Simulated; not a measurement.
Two members of one family (Series SiH2X2), computed with an electronic-structure code in the gas phase. The two geometries come from different levels. Binding counts from free atoms in the multiplicity of their measured ground term, without zero-point energy. A dash marks a value that wasn't run or was left out as unsound. The structures are stationary points that may keep the symmetry of their start. Remarks come from the PBE and PBE0 runs and from stability tests at other levels; not every state was tested. HOMO above LUMO (over both spins in singlets and doublets, within one spin in higher multiplets; at PBE or PBE0), or a gap under 0.15 eV within one spin, warns that the state may not be the lowest or that an electron is smeared out.

First: Si(OMe)2H2 (singlet, charge 0, PBE0-D4/def2-SVP geometry).

```csv
atom,x (Å),y (Å),z (Å)
Si1,0.4297,-0.8794,0.6752
O2,-0.0005,-1.0689,-0.9135
C3,0.6659,-0.4717,-1.9932
H4,1.7609,-0.6161,-1.9385
H5,0.4690,0.6146,-2.0455
H6,0.3094,-0.9291,-2.9290
O7,0.1955,0.6683,1.2222
C8,-1.0582,1.2750,1.3750
H9,-1.7693,0.6299,1.9236
H10,-1.5133,1.5285,0.4009
H11,-0.9348,2.2074,1.9482
H12,1.8856,-1.1272,0.8560
H13,-0.4399,-1.8312,1.4185
```

| level | HOMO (eV) | LUMO (eV) | gap (eV) | vertical IE (eV) | binding per atom (eV) |
| --- | --- | --- | --- | --- | --- |
| PBE-D4/def2-SVP | -6.43 | 0.59 | 7.01 | – | 3.94 |
| PBE-D4/def2-TZVP | -6.62 | 0.04 | 6.66 | 9.69 | 3.94 |
| r2SCAN-D4/def2-TZVP | -6.95 | 0.53 | 7.48 | – | 3.89 |
| PBE0-D4/def2-SVP | -8.06 | 1.49 | 9.54 | – | 3.87 |
| PBE0-D4/def2-TZVP | -8.19 | 0.90 | 9.09 | 10.20 | 3.87 |

Second: Si(OAc)2H2 (singlet, charge 0, r2SCAN-D4/def2-SVP geometry).

```xyz
17

Si   -0.252    0.821   -0.102
O    -0.605   -0.600   -1.001
C    -1.425   -0.381   -2.044
C    -1.734   -1.620   -2.826
O    -1.846    0.733   -2.280
H    -2.397   -1.380   -3.665
H    -2.207   -2.363   -2.166
H    -0.798   -2.068   -3.191
O     0.772    0.077    1.060
C     1.255    0.939    1.973
C     2.144    0.291    2.990
O     0.965    2.117    1.930
H     2.521    1.041    3.694
H     2.980   -0.213    2.481
H     1.581   -0.488    3.525
H    -1.476    1.326    0.550
H     0.521    1.767   -0.929
```

**Question.** Estimate the same table for the second.

**Answer.** 
```csv
level,HOMO (eV),LUMO (eV),gap (eV),vertical IE (eV),binding per atom (eV)
PBE-D4/def2-SVP,-6.48,-1.22,5.25,–,4.62
PBE-D4/def2-TZVP,-6.65,-1.40,5.25,9.40,4.57
r2SCAN-D4/def2-TZVP,-7.00,-1.13,5.87,–,4.47
PBE0-D4/def2-SVP,-8.24,-0.14,8.10,–,4.49
PBE0-D4/def2-TZVP,-8.32,-0.26,8.06,10.07,4.45
```

Remarks: gap within one spin near zero at PBE or PBE0 (+1 doublet).

Wall time of the runs: PBE-D4/def2-SVP single point (3 runs, 13 to 17 atoms), 3.1 to 6 s each; PBE0-D4/def2-SVP single point (3 runs, 13 to 17 atoms), 3.6 to 9.5 s each; PBE-D4/def2-TZVP single point (6 runs, 13 to 17 atoms), 6.5 to 39 s each; r2SCAN-D4/def2-TZVP single point (4 runs, 13 to 17 atoms), 9.6 to 35 s each; PBE0-D4/def2-TZVP single point (6 runs, 13 to 17 atoms), 13 to 46 s each; r2SCAN-D4/def2-SVP relaxation (17 atoms), 34 s; PBE0-D4/def2-SVP relaxation (13 atoms), 4.7 min. They ran on 4 threads of Intel Xeon at 2.5 GHz. Launch command: `dft run in.yaml --threads 4 --pin off --events-out ev --progress --plain --max-ram 4787MiB`. This isn't a like-for-like benchmark. The hosts were shared, and the program was a development build.
